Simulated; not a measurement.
Reactions of H7OPSi2, SMILES `O[SiH]([SiH3])P`.

Gas-phase electronic energies from the program, PBE0-D4/def2-TZVP geometries. CBS: MP2 limit from def2 TZ/QZ plus the TZ coupled-cluster correction, frozen cores. This one scheme is used for every species. Scalar relativity is left out up to krypton. One conformer a species, not always the lowest.

Problem. Order these by ΔE at CCSD(T)/CBS, lowest first. (An estimate is asked.)
A. `O[SiH]([SiH3])P` + `[CH3][ZnH]` → `[CH3][Zn][PH2]` + `O[SiH2][SiH3]`
B. `O[SiH]([SiH3])P` + CH₄ → `C[SiH](O)[SiH3]` + PH₃
C. `O[SiH]([SiH3])P` + `CBN` → `CB(N)P` + `O[SiH2][SiH3]`
D. `O[SiH]([SiH3])P` + `[OH][AlH2]` → `O[SiH]([SiH3])[O][AlH2]` + PH₃
E. `O[SiH]([SiH3])P` + `N[SiH3]` → `O[SiH]([SiH3])N[SiH3]` + PH₃
F. `O[SiH]([SiH3])P` + `[NH2][ZnH]` → `P[NH][ZnH]` + `O[SiH2][SiH3]`

Solution. D (-24.8 kcal/mol), E (-12.0 kcal/mol), A (-7.1 kcal/mol), C (+4.2 kcal/mol), B (+7.0 kcal/mol), F (+10.5 kcal/mol).

Largest T1 diagnostic: 0.016, for `[NH2][ZnH]`.

Wall-clock times of runs on species here: PBE0-D4/def2-TZVP vibrational analysis (13 runs), 1.7 s to 3.4 min each. They ran on 2 to 4 threads of various AMD EPYC and Arm Neoverse processors (where recorded). Some shared hosts; development build.
